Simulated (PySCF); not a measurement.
Method: PBE0/pcSseg-1 with gauge-including orbitals, geometry from GFN2-xTB, in PySCF 2.14 (fast rotation and ring inversion assumed for equivalent nuclei, non-relativistic, no solvent model, one computed conformer).

Referencing at the same level of theory: TMS for 1H (σ = 31.72 ppm), 13C (σ = 186.93 ppm). Shifts are as computed. Against solution values, carbons near 30 ppm lie about +3 ppm off and those near 130 ppm about +5 ppm. Of 1211 compounds with measured shifts, 218 miss one by over three times the rms of a fit or turn the order of signals round; such compounds aren't used in these exercises. OH and NH positions are gas-phase values without hydrogen bonding to other molecules.

Q: Order these molecules by the shift of their most shielded carbon-bound hydrogen, lowest δ first.
A. C#Cc1ncccc1C
B. C#CCc1ccncc1
C. C=N[SiH2][Si@H](N=C)OC

A: B (1.67 ppm, hydrogen on a terminal alkyne carbon), A (2.57 ppm, hydrogen on a methyl carbon on an aromatic ring), C (3.77 ppm, hydrogen on a methyl carbon bonded to O).

Q: How many 13C and 1H signals does each give (equivalence by symmetry and fast rotation, but not about amide C–N or C=N bonds)? `C=C(C)[C@@H]1CN1`, `C=N[SiH2][Si@H](N=C)OC`, `C#Cc1ncccc1C`, `C#CCc1ccncc1`

A: C=C(C)[C@@H]1CN1: 5 C, 7 H; C=N[SiH2][Si@H](N=C)OC: 3 C, 8 H; C#Cc1ncccc1C: 8 C, 5 H; C#CCc1ccncc1: 6 C, 4 H.

Run times: 4 timed runs behind this (PBE0/pcSseg-1 NMR shielding; inputs of 15 to 18 atoms) took 25 to 65 s of wall time each, on one thread of various Arm Neoverse and Intel Xeon processors (where recorded). Some hosts were shared with other jobs, which can slow a run.
